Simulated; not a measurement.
Sn IV, configuration [Ar] 3d10 4s2 4p4 4d10 5s1 5p2 (not the ground configuration).

Calculated with a radial shooting solver on a logarithmic mesh with Libxc functionals: scalar-relativistic Kohn-Sham, PBEsol, spin-polarised, spherical densities, finite nucleus; open shells are filled with parallel spins first (spin-orbit coupling, left out, can overturn this in heavy ions); Fermi nuclear charge, rms radius 4.6519 fm.

Energy parts (eV):
total: -167766.194
kinetic: 175145.280
electron-nucleus: -403573.076
Hartree: 65019.252
exchange-correlation: -4357.649

Orbitals (lengths in bohr, moments of r in powers of bohr; <r^-3> diverges for s and p1/2; r(90%) holds 90 % of the orbital's charge):
| orbital | occ. | eigenvalue (eV) | r(90%) | <r> | <r^4> | <r^-3> |
|---|---|---|---|---|---|---|
| 1s up | 1 | -29052.66 | 0.0522 | 0.02907 | 3.410e-06 | - |
| 1s down | 1 | -29051.91 | 0.0522 | 0.02907 | 3.410e-06 | - |
| 2s up | 1 | -4430.495 | 0.194 | 0.1256 | 0.0005931 | - |
| 2s down | 1 | -4430.028 | 0.194 | 0.1255 | 0.0005930 | - |
| 2p up | 3 | -3983.902 | 0.178 | 0.1096 | 0.0004263 | 4695 |
| 2p down | 3 | -3983.214 | 0.178 | 0.1096 | 0.0004263 | 4695 |
| 3s up | 1 | -896.3695 | 0.499 | 0.3395 | 0.02648 | - |
| 3s down | 1 | -895.6295 | 0.499 | 0.3394 | 0.02642 | - |
| 3p up | 3 | -750.3573 | 0.507 | 0.3377 | 0.02799 | 870.0 |
| 3p down | 3 | -749.5316 | 0.507 | 0.3376 | 0.02791 | 870.0 |
| 3d up | 5 | -525.2342 | 0.496 | 0.3145 | 0.02542 | 119.7 |
| 3d down | 5 | -524.4103 | 0.495 | 0.3143 | 0.02530 | 119.8 |
| 4s up | 1 | -182.2351 | 1.16 | 0.8068 | 0.7963 | - |
| 4s down | 1 | -179.4104 | 1.17 | 0.8078 | 0.7999 | - |
| 4p up | 3 | -137.1686 | 1.27 | 0.8656 | 1.110 | 165.4 |
| 4p down | 1 | -134.4325 | 1.27 | 0.8668 | 1.113 | 164.6 |
| 4d up | 5 | -70.8977 | 1.55 | 1.019 | 2.500 | 16.85 |
| 4d down | 5 | -68.2797 | 1.55 | 1.018 | 2.466 | 16.81 |
| 5s up | 1 | -43.2715 | 2.81 | 1.973 | 27.17 | - |
| 5s down | 0 | -39.8797 | 2.82 | 1.971 | 27.50 | - |
| 5p up | 2 | -32.6988 | 3.23 | 2.255 | 47.18 | 23.41 |
| 5p down | 0 | -29.2759 | 3.28 | 2.275 | 49.90 | 23.40 |

The highest occupied level is 5p up at -32.699 eV. The configuration is held as typed, so some empty levels lie below it. Summed over all electrons, <r^2> = 35.09 bohr^2, which gives a Langevin (diamagnetic) susceptibility term of -27.8 x 10^-6 cm^3/mol. The electron density at the nucleus is 1.963e+05 e/bohr^3 (large components only).

The run behind this needed 0.27 s on one thread (processor not recorded).
